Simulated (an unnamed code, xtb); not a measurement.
Relative energy of two isomers of C2H9BOSi

Structure a is `BC[Si@@H](C)O`, a singlet and structure b is `B[Si](C)(C)O`, a singlet. Both are isolated molecules in the gas phase, relaxed with B3LYP/def2-SVP; the shapes shown needn't be the lowest conformers.

a (Å):

| atom | x (Å) | y (Å) | z (Å) |
| --- | --- | --- | --- |
| C | 0.7654 | -1.1587 | -0.1297 |
| C | -1.3907 | -0.0511 | -2.1144 |
| B | -0.2034 | -0.9968 | 1.0518 |
| O | 0.6705 | 1.6904 | -0.9104 |
| Si | 0.3666 | 0.1447 | -1.4755 |
| H | -1.2213 | -1.6455 | 1.1304 |
| H | -0.0076 | -0.1544 | 1.9008 |
| H | 0.6998 | -2.1297 | -0.6503 |
| H | 1.8160 | -0.9298 | 0.1194 |
| H | 1.3360 | -0.0434 | -2.5880 |
| H | -1.5547 | -1.0705 | -2.5029 |
| H | -2.1402 | 0.1285 | -1.3256 |
| H | -1.5842 | 0.6593 | -2.9345 |
| H | 0.2297 | 1.9742 | -0.1015 |

b (Å):

```xyz
14

C     0.4841    0.1372    0.1373
C    -2.2896   -1.0555   -0.5054
B    -1.8244    1.9710   -1.2781
O    -0.2759   -0.3576   -2.5444
Si   -0.9488    0.1579   -1.0828
H    -2.2495    2.3691   -2.3393
H    -2.0068    2.6997   -0.3303
H     0.1458    0.4122    1.1496
H     0.9309   -0.8697    0.1855
H     1.2770    0.8412   -0.1616
H    -1.8599   -2.0683   -0.4208
H    -2.6925   -0.7738    0.4818
H    -3.1344   -1.1095   -1.2117
H    -0.7969   -0.1765   -3.3351
```

Problem. Estimate E(b) − E(a) at the level CCSD(T)/def2-SVP + ΔMP2/def2-TZVPP.

Solution. Calculated at CCSD(T)/def2-SVP + ΔMP2/def2-TZVPP: E(b) − E(a) = +12.6 kcal/mol, so structure a lies lower.

The same difference at several levels:

```json
{"level": "GFN2-xTB", "geometry": "GFN2-xTB", "E(b) − E(a) (kcal/mol)": "+15.8", "departure from the last row (kcal/mol)": "+3.2", "job, with rough time for the two": "optimisation"}
{"level": "HF/STO-3G", "geometry": "GFN2-xTB", "E(b) − E(a) (kcal/mol)": "+7.6", "departure from the last row (kcal/mol)": "−5.0", "job, with rough time for the two": "single point, 1.1 s"}
{"level": "r2SCAN-D4/def2-SVP", "geometry": "GFN2-xTB", "E(b) − E(a) (kcal/mol)": "+13.9", "departure from the last row (kcal/mol)": "+1.3", "job, with rough time for the two": "single point, 8.7 s"}
{"level": "B3LYP/def2-SVP", "geometry": "B3LYP/def2-SVP", "E(b) − E(a) (kcal/mol)": "+12.5", "departure from the last row (kcal/mol)": "−0.1", "job, with rough time for the two": "optimisation, 2.8 min"}
{"level": "HF/def2-SVP", "geometry": "B3LYP/def2-SVP", "E(b) − E(a) (kcal/mol)": "+12.1", "departure from the last row (kcal/mol)": "−0.5", "job, with rough time for the two": "part of the CCSD(T) run"}
{"level": "MP2/def2-SVP", "geometry": "B3LYP/def2-SVP", "E(b) − E(a) (kcal/mol)": "+14.1", "departure from the last row (kcal/mol)": "+1.5", "job, with rough time for the two": "part of the CCSD(T) run"}
{"level": "CCSD(T)/def2-SVP", "geometry": "B3LYP/def2-SVP", "E(b) − E(a) (kcal/mol)": "+12.8", "departure from the last row (kcal/mol)": "+0.2", "job, with rough time for the two": "single point"}
{"level": "CCSD(T)/def2-SVP + ΔMP2/def2-TZVPP", "geometry": "B3LYP/def2-SVP", "E(b) − E(a) (kcal/mol)": "+12.6", "departure from the last row (kcal/mol)": "", "job, with rough time for the two": "single point, 1.7 min"}
```

As drawn, b has 1 B–Si, 1 C–H in place of 1 C–B, 1 Si–H.

The levels shown agree on the order. The largest departure from CCSD(T)/def2-SVP + ΔMP2/def2-TZVPP is that of HF/STO-3G, 5.0 kcal/mol. The last row adds to CCSD(T) the change of the MP2 difference between the two basis sets, here −0.2 kcal/mol.

With thermal terms from frequencies at re-optimised GFN2-xTB minima (ideal gas, soft modes damped towards free rotors, one conformer each, 298.15 K, 1 atm): the zero-point term adds +0.7 kcal/mol; ΔH is +13.8 and ΔG +12.8 kcal/mol.

The correlated steps freeze 9 core orbitals. Mirror images aren't counted in ΔG. Programs: unnamed code, xtb 6.7.1; the last row on 2 threads of AMD EPYC (Zen 3) on a shared host.
